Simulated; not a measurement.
Born–Oppenheimer molecular dynamics of CH₉BN₂O (14 atoms, charge 0, multiplicity 1). It starts at the highest image of a converged band. Of that band: The profile has 2 maxima (images 5, 7) with wells between them (image 6): this band takes more than one step, which may be the mechanism or a detour left from its start path. Neighbouring images differ by up to 2.6 eV, so the band resolves the path poorly. A vibrational analysis at the climbing image gives one clearly imaginary mode, 1257i cm⁻¹: a first-order saddle point.

Method: RKS revPBE-D4/6-31G* in the program.

* ensemble: NVE (velocity Verlet)
* time step: 0.5 fs
* steps asked: 200
* starting velocities drawn for: 100 K
* seed: 2247

First frame:

```xyz
14
Properties=species:S:1:pos:R:3
B 0.031 -0.694 -0.030
C -0.311 0.220 1.811
H -1.195 0.029 2.454
H 0.548 0.451 2.471
H -0.531 1.148 1.254
N 1.215 -0.154 -0.684
H 1.078 0.770 -1.097
H 2.086 -0.154 -0.152
O -1.192 -0.574 -0.728
H -1.935 -0.610 -0.100
N 0.303 -2.104 0.703
H -0.390 -2.828 0.488
H 1.254 -2.481 0.627
H 0.029 -1.231 1.536
```

**Question.** How far do the bonds stretch over the last three quarters of this one trajectory? (Pairs bonded in most of those frames.)

**Answer.** 
| bond | mean (Å) | spread (Å) | shortest | longest |
| --- | --- | --- | --- | --- |
| B1–C2 | 1.612 | 0.093 | 1.44 | 1.87 |
| B1–N6 | 1.463 | 0.061 | 1.38 | 1.59 |
| B1–O9 | 1.423 | 0.057 | 1.33 | 1.52 |
| C2–H3 | 1.108 | 0.006 | 1.10 | 1.13 |
| C2–H4 | 1.106 | 0.010 | 1.09 | 1.13 |
| C2–H5 | 1.109 | 0.008 | 1.09 | 1.12 |
| N6–H7 | 1.030 | 0.018 | 0.99 | 1.06 |
| N6–H8 | 1.024 | 0.024 | 0.98 | 1.07 |
| O9–H10 | 0.979 | 0.006 | 0.96 | 0.99 |
| N11–H12 | 1.032 | 0.013 | 1.00 | 1.06 |
| N11–H13 | 1.030 | 0.012 | 1.01 | 1.05 |
| N11–H14 | 1.033 | 0.015 | 1.00 | 1.06 |

Mean temperature of the second half: 828 K. The conserved energy stayed within 0.12 meV per atom of its start (net change 0.01 meV per atom), so the integration is sound. The kinetic energy rose, since the run started high on the potential surface and went downhill. It ends in pieces (CH6BNO + H3N), so much of that is their flight and rotation, not heat. A run of 0.1 ps of so small a system gives no equilibrium averages. The orbitals stay closed-shell, which can raise the energy where a bond breaks towards radicals; this wasn't checked here.

Time of the run: 7.4 min on 2 threads of Intel(R) Xeon(R) Platinum 8488C (Sapphire Rapids), with other jobs on the host, peak memory 0.16 GiB.
